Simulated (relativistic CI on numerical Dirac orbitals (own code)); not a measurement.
**One change at a time: Lr¹⁰²⁺**

Base calculation: Dirac-Coulomb-Breit CI, orbitals from a KLI potential per configuration, QED by a radiative potential.

Configurations in the expansion: 1s, 2s, 2p, 3s, 3p, 3d, 4s, 4p, 4d, 4f, 5s, 5p, 5d, 5f, 5g, 6s, 6p, 6d. Levels of other configurations are missing.

The lowest level and the first level of each name with at least 55 % of one term (blank where a level has no safe partner in the second run):

| Level | Base (eV) | Shift (eV) |
| --- | --- | --- |
| 1s ²S1/2 | 0 | 0 |
| 2p ²P°1/2 | 127458 | +373 |
| 2s ²S1/2 | 127627 | +315 |
| 2p ²P°3/2 | 135488 | +377 |
| 3p ²P°1/2 | 153681 | +391 |
| 3s ²S1/2 | 153731 | +373 |
| 3d ²D3/2 | 156071 | +396 |
| 3p ²P°3/2 | 156077 | +391 |
| 3d ²D5/2 | 156631 | +395 |
| 4p ²P°1/2 | 162485 | +394 |
| 4s ²S1/2 | 162505 | +387 |
| 4d ²D3/2 | 163475 | +396 |
| 4p ²P°3/2 | 163478 | +394 |
| 4f ²F°5/2 | 163714 | +397 |

Problem. One thing was changed in a second run, which moved the levels as shown. Which?
A. configuration mixing switched off
B. QED terms removed
C. Breit term removed
D. non-relativistic limit

Solution. B. QED terms removed. QED shifts follow the density of s (and p1/2) electrons at the nucleus, so configurations move by their count of such electrons; where none moves, the smaller shifts of p3/2 electrons and of j = l + 1/2 against j = l − 1/2 set the pattern.

Of two timed runs behind this, the shorter took 0.23 s of wall time and the longer 1.5 s, on one thread (processor not recorded).
